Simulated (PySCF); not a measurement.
Isomers of C6H11OP, mass 130.055 u with the commonest isotopes. Method: PBE0/pcSseg-1 in PySCF (dipole) on a GFN2-xTB geometry, gas phase. One conformer each, none proved a minimum here; rigid rotors.

**Question.** Order these by dipole moment, smallest first.
A. `[CH2:1]=[CH:2][P:3]([CH2:4][CH3:5])[C:6]([CH3:7])=[O:8]` with C1–C2–P3–C4 167°, C2–P3–C4–C5 -178°, C2–P3–C6–C7 72°
B. `[CH3:1][C:2]1=[C:3]([CH3:4])[CH2:5][PH:6](=[O:7])[CH2:8]1` with C2–C3–C5–P6 19°, C3–C5–P6–O7 -152°, C5–P6–C8–C2 26°, C1–C2–C8–P6 162°
C. `[CH2:1]=[CH:2][P@H:3](=[O:4])[CH:5]1[CH2:6][CH2:7][CH2:8]1` with C1–C2–P3–O4 4°, C2–P3–C5–C6 179°, P3–C5–C6–C7 -100°, C5–C6–C7–C8 -11°, C6–C7–C8–C5 11°, P3–C5–C8–C7 100°
D. `[CH3:1][C:2]1=[CH:3][P@@:4]([CH3:5])(=[O:6])[CH2:7][CH2:8]1` with C2–C3–P4–C5 97°, C3–P4–C7–C8 20°, P4–C7–C8–C2 -24°, C1–C2–C8–C7 -164°
E. `[CH3:1][CH2:2][C:3]([CH3:4])([CH3:5])[P:6]=[C:7]=[O:8]` with C1–C2–C3–C4 179°, C2–C3–P6–C7 180°
F. `[CH3:1][C:2]([CH3:3])([CH3:4])[CH2:5][P:6]=[C:7]=[O:8]` with C2–C5–P6–C7 91°

**Answer.** A (2.02 D), F (2.26 D), E (2.51 D), C (3.52 D), B (4.56 D), D (4.98 D).

**Question.** Order these by rotational constant C, largest first.
A. `[CH3:1][CH:2]=[C:3]=[P:4][CH2:5][CH2:6][CH2:7][OH:8]` with C3–P4–C5–C6 74°, P4–C5–C6–C7 62°, C5–C6–C7–O8 -58°, C6–C7–O8–H 171°
B. `[CH3:1][C:2]1=[C:3]([CH3:4])[CH2:5][PH:6](=[O:7])[CH2:8]1` with C2–C3–C5–P6 19°, C3–C5–P6–O7 -152°, C5–P6–C8–C2 26°, C1–C2–C8–P6 162°
C. `[CH2:1]=[CH:2][P:3]([CH2:4][CH3:5])[C:6]([CH3:7])=[O:8]` with C1–C2–P3–C4 167°, C2–P3–C4–C5 -178°, C2–P3–C6–C7 72°
D. `[CH3:1][C:2]1=[CH:3][P@@:4]([CH3:5])(=[O:6])[CH2:7][CH2:8]1` with C2–C3–P4–C5 97°, C3–P4–C7–C8 20°, P4–C7–C8–C2 -24°, C1–C2–C8–C7 -164°
E. `[CH2:1]=[CH:2][P@:3]([CH3:4])(=[O:5])[C:6](=[CH2:7])[CH3:8]` with C1–C2–P3–C4 125°, C2–P3–C6–C7 -58°
F. `[CH3:1][CH2:2][C:3]([CH3:4])([CH3:5])[P:6]=[C:7]=[O:8]` with C1–C2–C3–C4 179°, C2–C3–P6–C7 180°
G. `[CH2:1]=[CH:2][P@H:3](=[O:4])[CH:5]1[CH2:6][CH2:7][CH2:8]1` with C1–C2–P3–O4 4°, C2–P3–C5–C6 179°, P3–C5–C6–C7 -100°, C5–C6–C7–C8 -11°, C6–C7–C8–C5 11°, P3–C5–C8–C7 100°

**Answer.** E (1313 MHz), D (1150 MHz), G (1102 MHz), F (1030 MHz), C (972.1 MHz), B (946.8 MHz), A (829.3 MHz).

**Question.** Order these by out-of-plane moment Σ m c² = (Ia + Ib − Ic)/2, largest first.
A. `[CH3:1][CH2:2][C:3]([CH3:4])([CH3:5])[P:6]=[C:7]=[O:8]` with C1–C2–C3–C4 179°, C2–C3–P6–C7 180°
B. `[CH3:1][C:2]([CH3:3])([CH3:4])[CH2:5][P:6]=[C:7]=[O:8]` with C2–C5–P6–C7 91°
C. `[CH2:1]=[CH:2][P@:3]([CH3:4])(=[O:5])[C:6](=[CH2:7])[CH3:8]` with C1–C2–P3–C4 125°, C2–P3–C6–C7 -58°
D. `[CH3:1][C:2]1=[CH:3][P@@:4]([CH3:5])(=[O:6])[CH2:7][CH2:8]1` with C2–C3–P4–C5 97°, C3–P4–C7–C8 20°, P4–C7–C8–C2 -24°, C1–C2–C8–C7 -164°
E. `[CH2:1]=[CH:2][P:3]([CH2:4][CH3:5])[C:6]([CH3:7])=[O:8]` with C1–C2–P3–C4 167°, C2–P3–C4–C5 -178°, C2–P3–C6–C7 72°
F. `[CH2:1]=[CH:2][P@H:3](=[O:4])[CH:5]1[CH2:6][CH2:7][CH2:8]1` with C1–C2–P3–O4 4°, C2–P3–C5–C6 179°, P3–C5–C6–C7 -100°, C5–C6–C7–C8 -11°, C6–C7–C8–C5 11°, P3–C5–C8–C7 100°
G. `[CH3:1][C:2]1=[C:3]([CH3:4])[CH2:5][PH:6](=[O:7])[CH2:8]1` with C2–C3–C5–P6 19°, C3–C5–P6–O7 -152°, C5–P6–C8–C2 26°, C1–C2–C8–P6 162°
H. `[CH3:1][CH:2]=[C:3]=[P:4][CH2:5][CH2:6][CH2:7][OH:8]` with C3–P4–C5–C6 74°, P4–C5–C6–C7 62°, C5–C6–C7–O8 -58°, C6–C7–O8–H 171°

**Answer.** C (113.83 u·Å²), H (72.97 u·Å²), D (69.57 u·Å²), A (65.52 u·Å²), F (61.05 u·Å²), B (57.39 u·Å²), E (35.84 u·Å²), G (14.09 u·Å²).

| SMILES | point group | Ia (u·Å²) | Ib (u·Å²) | Ic (u·Å²) | κ | μa (D) | μb (D) | μc (D) |
| --- | --- | --- | --- | --- | --- | --- | --- | --- |
| CCC(C)(C)P=C=O | C1 | 183.01 | 438.92 | 490.89 | -0.86 | 2.24 | 1.11 | 0.13 |
| C=C[P@H](=O)C1CCC1 | C1 | 147.52 | 433.34 | 458.77 | -0.94 | 0.04 | 2.55 | 2.42 |
| CC1=C(C)C[PH](=O)C1 | Cs | 164.20 | 397.75 | 533.76 | -0.70 | 4.46 | 0.00 | 0.92 |
| C=CP(CC)C(C)=O | C1 | 242.61 | 348.95 | 519.88 | -0.14 | 1.78 | 0.94 | 0.13 |
| CC=C=PCCCO | C1 | 156.32 | 599.05 | 609.43 | -0.99 | 2.15 | 1.36 | 0.58 |
| CC1=C[P@@](C)(=O)CC1 | C1 | 161.34 | 417.08 | 439.29 | -0.94 | 3.84 | 1.44 | 2.83 |
| CC(C)(C)CP=C=O | C1 | 175.97 | 479.57 | 540.76 | -0.88 | 2.19 | 0.07 | 0.54 |
| C=C[P@](C)(=O)C(=C)C | C1 | 232.24 | 380.34 | 384.92 | -0.96 | 0.81 | 0.64 | 3.30 |

Cost: 8 timed runs behind this (PBE0/pcSseg-1 NMR shielding; inputs of 19 atoms) needed 27 s to 2.1 min of wall time each (median 94 s), on one thread of AMD EPYC 7R43 or Arm Neoverse V2 (where recorded). Some hosts were shared with other jobs.
